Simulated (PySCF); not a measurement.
**Dipole moment and polarisability of InH2(OEt)**

InH2(OEt), C₂H₇InO.
Structure used (PBE0-D3(BJ)/def2-SVP), in Å, numbered top down from 1:
```xyz
11
C2H7InO angstrom
In     1.0962    1.6209   -0.9656
H      2.6841    2.2185   -1.2076
H     -0.4577    2.1446   -1.4803
O      1.2414   -0.0263    0.1662
C      0.2852   -0.9103    0.6494
C     -1.1498   -0.6001    0.2697
H      0.5296   -1.9349    0.3000
H      0.3563   -0.9521    1.7561
H     -1.8392   -1.3486    0.6912
H     -1.4605    0.3891    0.6462
H     -1.2855   -0.6007   -0.8251
```

Level: B3LYP/def2-SVPD (PySCF), static field, nuclei fixed, core orbitals frozen in the response. The polarisability tensor in these axes (au):

```
x    72.93   6.18  -2.08
y     6.18  73.85 -13.05
z    -2.08 -13.05  62.03
```

Q: Give the principal values, the mean and the anisotropy Δα = √{½[(α1 − α2)² + (α2 − α3)² + (α1 − α3)²]}.

A: Principal values 53.47, 69.87 and 85.47 au; mean 69.60 au = 10.31 Å³ = 11.48 × 10⁻⁴⁰ C²·m²/J; Δα = 27.71 au (40 % of the mean).

Q: What is the dipole moment, and where does it point?

A: (-1.10, 0.87, -0.72) D, 1.58 D in size, pointing from the negative to the positive side. Measured along this direction, the outermost atoms are H7 and H8 at the negative end and H3 at the positive end.

Q: In a dilute gas of rigid molecules at 250 K, how does the orientational term μ²/3kT compare with the electronic polarisability?

A: In Gaussian units μ²/3kT = 23.97 Å³ against 10.31 Å³, a ratio of 2.32; the Debye molar polarisation (4π/3)N_A(α + μ²/3kT) is 86.5 cm³/mol, leaving out the vibrational part.

Q: Rayleigh depolarisation ratio (linearly polarised light, static tensor)?

A: ρ = 3Δα²/(45ᾱ² + 4Δα²) = 2304.3/(217987 + 3072.4) = 0.0104.

Q: In TDDFT the mean static polarisability is Σ f/ω² over all singlet excitations (ω in hartree). How much of it do the 10 lowest give? Their energies (eV) and oscillator strengths: 4.36, 0.0004; 4.58, 0.0562; 5.33, 0.0116; 5.60, 0.0014; 5.84, 0.1174; 6.32, 0.0048; 6.55, 0.0004; 6.62, 0.0012; 6.82, 0.0461; 7.20, 0.0169.

A: They add up to 5.98 au, 8.6 % of the 69.60 au; the largest single term is 2.55 au, from the state at 5.84 eV. Terms in order: 0.01, 1.99, 0.30, 0.03, 2.55, 0.09, 0.01, 0.02, 0.73, 0.24 au. Higher excitations give the rest. The strengths listed sum to 0.256.

Q: Refractivity n − 1 of an ideal gas of it at 400 K and 1 atm, from the electronic α?

A: N = p/kT = 1.8347 × 10¹⁹ cm⁻³, so n − 1 = 2π × N × 10.31 × 10⁻²⁴ cm³ = 1189 × 10⁻⁶ at long wavelengths.

One conformer (not necessarily the lowest) at the PBE0-D3(BJ)/def2-SVP geometry, without solvent, vibrations or thermal averaging. Atoms past krypton carry effective core potentials; spin–orbit coupling is left out.

These values come from a run that also computed excited states and ΔSCF ions. On one thread, x86-64 server, shared host, this took 56 s.
